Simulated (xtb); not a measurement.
CNO, charge -1, singlet, at a GFN2-xTB geometry (a state made from the parent by changing its charge). Base run: GFN2-xTB in xtb.

The xtb input:
```
$ xtb mol.xyz --gfn 2 --chrg -1 --json

# file mol.xyz
3

N     -0.00000000    -0.00000000    -1.24096110
C     -0.00000000    -0.00000000    -0.07274307
O      0.00000000     0.00000000     1.14039827
```

Each row names what was changed in the base input (with any setting that the change needs).

```csv
change,ΔE vs base (mEh),HOMO-LUMO gap (eV),G_solv (kcal/mol),SCF cycles
base,0.000,7.03,-,10
alpb = ch2cl2,-97.609,7.03,-61.26,9
alpb = toluene,-87.775,7.03,-55.10,10
etemp = 3000,0.000,7.03,-,10
etemp = 1000,0.000,7.03,-,10
gbsa = thf,…,7.03,…,10
alpb = thf,…,…,…,9
```

What belongs in the gaps?


- gbsa = thf, ΔE vs base (mEh): -95.970
- gbsa = thf, G_solv (kcal/mol): -60.22
- alpb = thf, ΔE vs base (mEh): -94.715
- alpb = thf, HOMO-LUMO gap (eV): 7.04
- alpb = thf, G_solv (kcal/mol): -59.45

ALPB and GBSA are two models with their own fitted parameters for each solvent, which aren't always the measured dielectric constant.
